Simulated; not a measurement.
One change: `N=[C]([SeH])[InH2]` becomes `CC(=N)[SeH]`.

PBE0-D4/def2-TZVP geometries, multiplicity 1. Each molecule was computed in one conformer, which needn't be the lowest.

Elements past krypton have def2 core potentials. Scalar relativity is left out up to krypton. Spin–orbit coupling is left out; it splits and shifts lone-pair levels of the heavy atoms by tenths of an eV.

| property | `N=[C]([SeH])[InH2]` |
| --- | --- |
| size of the dipole moment (B3LYP/def2-TZVPP) / D | 1.82 |
| HOMO–LUMO gap (B3LYP/def2-TZVPP) / eV | 3.90 |
| zero-point energy (PBE0-D4/def2-TZVP) / kJ/mol | 104.9 |
| HOMO–LUMO gap (PBE/def2-TZVPP) / eV | 2.46 |
| size of the dipole moment (ωB97M-V/def2-TZVPP) / D | 2.02 |
| LUMO energy (B3LYP/def2-TZVPP) / eV | -2.59 |

Question: Give the same properties after the change, and the shifts. (Best estimate.)

Answer: Computed: 
| property | `CC(=N)[SeH]` | shift |
| --- | --- | --- |
| size of the dipole moment (B3LYP/def2-TZVPP) / D | 1.68 | -0.14 |
| HOMO–LUMO gap (B3LYP/def2-TZVPP) / eV | 6.19 | 2.29 |
| zero-point energy (PBE0-D4/def2-TZVP) / kJ/mol | 175.8 | 70.9 |
| HOMO–LUMO gap (PBE/def2-TZVPP) / eV | 4.65 | 2.19 |
| size of the dipole moment (ωB97M-V/def2-TZVPP) / D | 1.70 | -0.32 |
| LUMO energy (B3LYP/def2-TZVPP) / eV | -0.63 | 1.96 |

With PBE0 the HOMO falls by 0.36 eV and the LUMO rises by 1.96 eV, so the gap widens by about 2.32 eV. PBE moves the HOMO by -0.40 eV and ωB97M-V by -0.40 eV. The zero-point energy changes by 70.9 kJ/mol with +3 modes. Dipoles are sizes alone; their direction can turn.

Positive LUMOs are unbound, so they and the gaps depend on the basis.

B3LYP here is the variant with VWN-RPA as its local correlation; programs differ in this.

Wall-clock times of runs on species here (8 to 9 atoms): PBE0-D4/def2-TZVPP single point (2 runs), 2.2 to 3.4 s each; B97M-V/def2-TZVPP single point (2 runs), 4.9 to 7 s each; wB97M-V/def2-TZVPP single point (2 runs), 7.5 to 8 s each; PBE0-D4/def2-TZVP relaxation (2 runs), 16 to 36 s each; PBE0-D4/def2-TZVP vibrational analysis (2 runs), 84 to 92 s each. They ran on 4 threads of Arm Neoverse V2 or Intel Xeon Platinum 8488C. The hosts were shared, so the times are rough. The program was a development build.
